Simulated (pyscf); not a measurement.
Cl–CH₂–HfH(Cl)–Cl (SMILES Cl[CH2][HfH]([Cl])[Cl]) → H₃C–Hf(Cl)(Cl)–Cl (SMILES [CH3][Hf]([Cl])([Cl])[Cl]), a concerted two-bond exchange (singlet surface; C–Cl, H–Hf broken, C–H, Cl–Hf formed). PySCF, gas phase, ωB97X-D3(BJ)/def2-SVP geometries. Energies in kcal/mol from the reactant's lowest minimum found.

Small-basis levels: PySCF, no dispersion term, spherical d functions. AM1 to PM7: differences of heats of formation from MOPAC. GFN2-xTB: tblite. Cost: rough CPU time at the saddle relative to B3LYP/6-31G*+LANL2DZ, from one job on a shared machine.

| level | barrier | reaction energy | cost |
|---|---|---|---|
| HF/6-31G*+LANL2DZ | 12.5 | -63.5 | 0.1 |
| MP2/6-31G*+LANL2DZ | 17.9 | -64.7 | 0.1 |
| SVWN5/6-31G*+LANL2DZ | 9.9 | -59.2 | 1 |
| BP86/6-31G*+LANL2DZ | 8.1 | -60.0 | 1 |
| PBE/6-31G*+LANL2DZ | 8.9 | -60.0 | 1 |
| B3LYP/LANL2DZ | 1.0 | -70.3 | 0.6 |
| B3LYP/6-31G*+LANL2DZ | 9.7 | -61.5 | 1 |
| M06-2X/6-31G*+LANL2DZ | (withheld) | -61.2 | 2 |
| PBE/def2-SVP | (withheld) | -63.1 | 2 |
| B3LYP/def2-SVP | 9.7 | -64.6 | 0.9 |
| GFN2-xTB | 46.9 | -19.0 | – |
| PM6 | -7.3 | -141.6 | – |
| ωB97M-D3(BJ)/def2-TZVP | (withheld) | -60.9 | – |

### Question
What belongs in the gaps?

### Answer

- M06-2X/6-31G*+LANL2DZ, barrier: 14.0
- PBE/def2-SVP, barrier: 8.5
- ωB97M-D3(BJ)/def2-TZVP, barrier: 14.2

Against the last row the barrier runs from -21.5 (PM6) to +32.7 kcal/mol (GFN2-xTB). At PM6 this geometry lies under one side, so the entry may be no barrier of that level: it is a single point on another level's saddle. ωB97M-D3(BJ)/def2-TZVP has limits of its own. What is counted as formed (Cl–Hf) is already present as a longer contact within the reactant molecule. Cl–CH₂–HfH(Cl)–Cl is closed by a dative Cl–Hf contact. One saddle was located; it need not be the lowest between these sides. Hf carries the def2 core potential in the def2 rows and the LANL2DZ one in the LANL2DZ rows, without spin-orbit coupling.
